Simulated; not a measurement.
Results of a calculation; reference values are marked as such.
Si II, configuration [Ne] 3s2 4f1 (not the ground configuration).

Level of theory: scalar-relativistic Kohn-Sham, PW91, spin-unpolarised, spherical densities, finite nucleus; Fermi nuclear charge, rms radius 3.1224 fm (a radial shooting solver on a logarithmic mesh with Libxc functionals).

Energy parts (hartree):
| part | energy |
|---|---|
| total | -289.22268 |
| kinetic | 289.96466 |
| electron-nucleus | -682.74651 |
| Hartree | 123.88870 |
| exchange-correlation | -20.32952 |

Orbitals (lengths in bohr, moments of r in powers of bohr; r(max) is where P^2 peaks):
orbital  occ.  eigenvalue (hartree)      <r^4>   r(max)     <r>
1s          2             -66.33956  0.0007204  0.07261  0.1113
2s          2              -5.78437     0.2737   0.4541  0.5673
2p          6              -4.17511     0.2922   0.3870  0.5360
3s          2              -0.92326      30.49    1.693   1.953
3p          0              -0.62893      57.19    1.907   2.245
4s          0              -0.26477       1250    4.652   5.078
4f          1              -0.09159      10320    8.014   8.694

The highest occupied level is 4f at -2.492 eV. The configuration is held as typed, so some empty levels lie below it. The electron density at the nucleus is 1917 e/bohr^3 (large components only). The density falls to 0.001 e/bohr^3 at r = 3.50 bohr.

The calculation behind this took 0.09 s on one thread (processor not recorded).
